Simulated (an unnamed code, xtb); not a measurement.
System: H₂Te₂, net charge 0, singlet state. SMILES: [TeH][TeH]

Atoms: Te1, Te2, H3, H4. Bonds: Te1-Te2, Te1-H3, Te2-H4.

Optimised bond lengths (Å) and angles (degrees) at several levels: GFN-FF with xtb; GFN2-xTB with xtb; HF/def2-TZVP with the unnamed code; SVWN5/def2-TZVP with the unnamed code; r2SCAN/def2-TZVP with the unnamed code; wB97X-V/def2-TZVP with the unnamed code; MP2/def2-TZVP with the unnamed code.

```tsv
coordinate	GFN-FF	GFN2-xTB	HF/def2-TZVP	SVWN5/def2-TZVP	r2SCAN/def2-TZVP	wB97X-V/def2-TZVP	MP2/def2-TZVP
Te1-Te2	2.812	2.688	2.711	2.679	2.705	2.682	2.712
Te1-H3	1.660	1.650	1.646	1.675	1.665	1.654	1.656
Te2-Te1-H3	85.7	94.4	96.1	95.9	95.8	95.5	95.3
```
